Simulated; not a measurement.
Reaction (formal exchange of groups at a B–C bond): `BCB(B)F` + `CBOC` → `BB(C)OC` + `BB(C)F`

Program: an electronic-structure code. Geometries: PBE0-D4/def2-TZVP. ΔE: electronic, gas phase. CCSD(T)/CBS is the MP2 limit (def2-TZVPP, def2-QZVPP) plus CCSD(T) − MP2 in def2-TZVPP, frozen cores. Functionals use def2-TZVPP. One conformer a species, not always the lowest.

`BCB(B)F`:

```xyz
11

B    -0.627    0.468   -1.618
C    -0.924   -0.210   -0.259
B     0.454   -0.643    0.384
B     1.156    0.220    1.642
F     1.044   -1.733   -0.112
H    -0.523    1.658   -1.697
H    -0.446   -0.193   -2.598
H    -1.466   -1.153   -0.400
H    -1.454    0.452    0.431
H     1.864    1.165    1.437
H     0.922   -0.030    2.790
```

`CBOC`:

```xyz
11

C    -0.240   -0.650   -1.786
B     0.311   -0.245   -0.384
O    -0.505    0.355    0.505
C    -0.068    0.742    1.789
H    -1.289   -0.385   -1.932
H     0.355   -0.181   -2.578
H    -0.127   -1.729   -1.938
H     1.457   -0.453   -0.061
H    -0.210    1.819    1.904
H     0.987    0.497    1.941
H    -0.671    0.229    2.541
```

`BB(C)OC`:

```xyz
13

B    -0.366   -1.571    0.031
B     0.192   -0.017    0.368
C     0.890    0.266    1.753
O     0.071    1.041   -0.474
C    -0.571    0.923   -1.722
H    -1.440   -1.966    0.393
H     0.321   -2.392   -0.514
H     0.119    0.361    2.528
H     1.459    1.199    1.735
H     1.548   -0.544    2.078
H    -1.474    1.538   -1.728
H     0.101    1.278   -2.506
H    -0.851   -0.115   -1.943
```

`BB(C)F`:

Cartesian coordinates in Å:
```
B -0.402 -1.429 -0.652
B -0.486 -0.057 0.314
C 0.575 1.094 0.285
F -1.501 0.085 1.179
H -0.898 -1.466 -1.743
H 0.210 -2.405 -0.320
H 1.319 1.013 -0.509
H 1.107 1.100 1.244
H 0.076 2.066 0.203
```

```tsv
level	ΔE (kJ/mol)
r2SCAN-D4	46.0
MP2/def2-TZVPP	52.1
SCS-MP2/def2-TZVPP	50.0
CCSD(T)/def2-TZVPP	46.7
SCS-MP2/def2-QZVPP	50.2
HF/CBS(def2)	47.0
MP2/CBS(def2)	52.4
CCSD/CBS(def2)	46.0
```

(1) What does CCSD(T)/CBS give? (Best estimate.)

Largest T1 diagnostic among the species: 0.013.

Answers

(1) The calculation gave: +47.0 kJ/mol. The listed levels differ from it by -1.0, 5.1, 3.0, -0.3, 3.2, 0.0, 5.4, -1.0 kJ/mol.

CCSD(T)/CBS has its own doubt, a few kJ/mol and more with outer-core shells, so smaller differences from it don't rank the levels.

Wall times of runs on species here (9 to 13 atoms): PBE0-D4/def2-TZVPP single point (4 runs), 2 to 4.5 s each on 2 to 4 threads; r2SCAN-D4/def2-TZVPP single point (4 runs), 3 to 8 s each on 2 to 4 threads; MP2/def2-QZVPP single point (4 runs), 14 to 42 s each on 2 to 4 threads; PBE0-D4/def2-TZVP relaxation (4 runs), 19 to 91 s each on 2 to 4 threads; PBE0-D4/def2-TZVP vibrational analysis (3 runs), 75 s to 3.6 min each on 2 threads; CCSD(T)/def2-TZVPP single point (4 runs), 40 s to 9.5 min each on 2 to 4 threads. They ran on various AMD EPYC and Arm Neoverse processors (where recorded). Some hosts were shared, and the program was a development build.
